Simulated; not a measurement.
Results of a calculation; reference values are marked as such.
Species: Ts. Configuration: [Rn] 5f14 6d10 7s2 7p5 (a chosen configuration; the ground configuration is not known).

Code: a radial shooting solver on a logarithmic mesh with Libxc functionals. Model: Dirac Kohn-Sham, PBEsol, spin-unpolarised, spherical densities, point nucleus; open shells fill j = l - 1/2 first.

Energy parts (eV):
total: -1464719.88
kinetic: 2314069.05
electron-nucleus: -4268056.20
Hartree: 510085.14
exchange-correlation: -20817.87

Orbitals (lengths in bohr, moments of r in powers of bohr; r(90%) holds 90 % of the orbital's charge):
orbital,occ.,eigenvalue (eV),<1/r>,<r^4>,<r^2>,r(90%),small-component weight
1s1/2,2,-219062.6,222.4,4.451e-08,0.0001163,0.0171,2.37e-01
2s1/2,2,-45602.18,60.58,5.153e-06,0.001643,0.0593,5.91e-02
2p1/2,2,-44159.04,59.90,2.652e-06,0.001043,0.0497,5.92e-02
2p3/2,4,-29984.05,30.31,9.606e-06,0.002199,0.0692,4.26e-02
3s1/2,2,-12339.57,20.57,0.0001904,0.01107,0.146,2.07e-02
3p1/2,2,-11718.63,20.30,0.0001537,0.009659,0.139,2.07e-02
3p3/2,4,-8257.883,12.43,0.0003874,0.01570,0.174,1.57e-02
3d3/2,4,-7437.596,12.32,0.0002305,0.01143,0.154,1.56e-02
3d5/2,6,-6890.613,11.32,0.0002872,0.01292,0.162,1.47e-02
4s1/2,2,-3612.822,8.578,0.003576,0.04993,0.301,8.16e-03
4p1/2,2,-3322.196,8.397,0.003450,0.04846,0.300,8.03e-03
4p3/2,4,-2320.908,5.742,0.007573,0.07244,0.364,6.13e-03
4d3/2,4,-1917.735,5.575,0.007045,0.06817,0.359,5.89e-03
4d5/2,6,-1766.948,5.215,0.008412,0.07472,0.375,5.53e-03
4f5/2,6,-1239.698,5.008,0.006630,0.06296,0.355,5.17e-03
4f7/2,8,-1194.687,4.875,0.007196,0.06579,0.362,5.02e-03
5s1/2,2,-988.7596,3.936,0.05012,0.1902,0.580,3.18e-03
5p1/2,2,-859.4321,3.794,0.05447,0.1969,0.593,3.05e-03
5p3/2,4,-562.8064,2.773,0.1170,0.2890,0.717,2.26e-03
5d3/2,4,-389.1352,2.576,0.1479,0.3194,0.763,2.01e-03
5d5/2,6,-349.2573,2.426,0.1774,0.3497,0.798,1.87e-03
5f5/2,6,-141.3185,2.091,0.3160,0.4445,0.924,1.44e-03
5f7/2,8,-132.1870,2.036,0.3470,0.4654,0.946,1.39e-03
6s1/2,2,-206.3010,1.783,0.7692,0.7455,1.15,1.03e-03
6p1/2,2,-157.4836,1.659,0.9847,0.8365,1.22,9.18e-04
6p3/2,4,-88.1163,1.229,2.435,1.308,1.53,6.06e-04
6d3/2,4,-33.3381,0.9974,5.910,1.952,1.91,4.10e-04
6d5/2,6,-27.1153,0.9277,7.818,2.228,2.05,3.61e-04
7s1/2,2,-24.1580,0.7069,22.66,3.921,2.68,2.07e-04
7p1/2,2,-12.2432,0.5899,48.51,5.552,3.24,1.45e-04
7p3/2,3,-4.5558,0.3965,227.8,11.62,4.77,6.48e-05

The highest occupied level is 7p3/2 at -4.556 eV. Summed over all electrons, <r^2> = 97.44 bohr^2, which gives a Langevin (diamagnetic) susceptibility term of -77.2 x 10^-6 cm^3/mol. The density falls to 0.001 e/bohr^3 at r = 4.88 bohr.

The calculation behind this took 0.45 s on one thread (processor not recorded).
